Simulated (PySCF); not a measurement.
CH₄OZn, triplet, at the geometry of the source list (a higher spin typed on purpose: for a closed-shell molecule this is an excited state). Base run: B3LYP/def2-SVP (PySCF).

Input for PySCF:
```python
from pyscf import gto, scf, dft

mol = gto.Mole()
mol.atom = '''
    Zn    0.06160000   -0.48140000    0.57550000
    C    -0.13200000    1.11290000   -0.60580000
    H    -0.85250000    1.82490000   -0.22400000
    H    -0.46840000    0.78110000   -1.58200000
    H     0.81160000    1.62810000   -0.73100000
    O     0.29420000   -2.16020000    0.89350000
    H     0.28540000   -2.70540000    1.67390000
'''
mol.basis = 'def2-svp'
mol.spin = 2
mol.verbose = 4
mol.build()

mf = dft.UKS(mol)
mf.xc = 'b3lyp'
mf.kernel()
```

The base run was repeated with changes; each row names its change, and settings that it needs were set with it.

| change | ΔE vs base (eV) | <S^2> | SCF cycles | dipole (D) |
|---|---|---|---|---|
| base | 0.00 | 2.007 | 22 | 0.55 |
| reference = restricted open-shell | 0.06 | 2.000 | 31 | 0.61 |
| charge = 1; multiplicity = 2 | [?] | [?] | 23 | - |
| charge = 0; multiplicity = 7 | 16.99 | 12.006 | 17 | 4.15 |
| charge = -1; multiplicity = 2; reference = restricted open-shell | -4.03 | 0.750 | 12 | - |
| charge = 2; multiplicity = 3; reference = restricted open-shell | 21.38 | 2.000 | 24 | - |
| charge = 2; multiplicity = 3 | [?] | [?] | 17 | - |
| charge = 1; multiplicity = 4 | [?] | [?] | 17 | - |
| charge = 0; multiplicity = 1 | -5.27 | 0.000 | 10 | 1.80 |
| charge = -1; multiplicity = 2 | -4.04 | 0.751 | 11 | - |
| charge = 0; multiplicity = 5; reference = restricted open-shell | 7.36 | 6.000 | 37 | 1.89 |
| charge = 0; multiplicity = 5 | 7.29 | 6.004 | 27 | 1.90 |

Question: What belongs in the gaps?

Answer: 
- charge = 1; multiplicity = 2, ΔE vs base (eV): 4.71
- charge = 1; multiplicity = 2, <S^2>: 0.766
- charge = 2; multiplicity = 3, ΔE vs base (eV): 21.31
- charge = 2; multiplicity = 3, <S^2>: 2.004
- charge = 1; multiplicity = 4, ΔE vs base (eV): 10.04
- charge = 1; multiplicity = 4, <S^2>: 3.755

Open shells are given as the SCF converged; they aren't shown to be the lowest states, and a large step between rows can be another state.

All states are at the same geometry, so the differences are vertical. Another spin state of an ion may lie lower. Anions depend strongly on diffuse functions, and one that lies above the neutral species isn't bound at this level. A row whose <S^2> is well above S(S+1) is a mixture of spin states.
